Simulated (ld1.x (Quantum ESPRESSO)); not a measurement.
Pseudopotential generation for francium (Fr): RRKJ, PBE, scalar-relativistic.

Fr, norm-conserving RRKJ (Kleinman–Bylander form), made with ld1.x (Quantum ESPRESSO) 7.5 (PBE, scalar-relativistic). Core [Rn], reference 7s1 7p0. Waves: 7s (bound): rc 4.20 bohr; 7p (bound, empty): rc 4.20 bohr; 6d channel at -0.1 Ry: rc 3.25 bohr. Local part: the d channel. Core correction: a·sin(br)/r model core inside 3.10 bohr.

All-electron outer shells of the reference configuration (PBE, scalar-relativistic, ld1.x):

```csv
shell,level (eV),outermost node (bohr),outermost maximum (bohr)
6p,-12.21,1.01,1.93
7s,-2.17,2.12,4.58
7p,-0.61,2.81,7.00
```

Task: Does this generation succeed?

Result: No. ld1.x (Quantum ESPRESSO) 7.5 stopped with "compute_chi: n is too large": the Bessel-function wave could not be built (negative determinant in compute_phi), and the routine for χ then failed on it.

Timing: the calculation behind this lasted 0.17 s of wall time on one thread (processor not recorded).
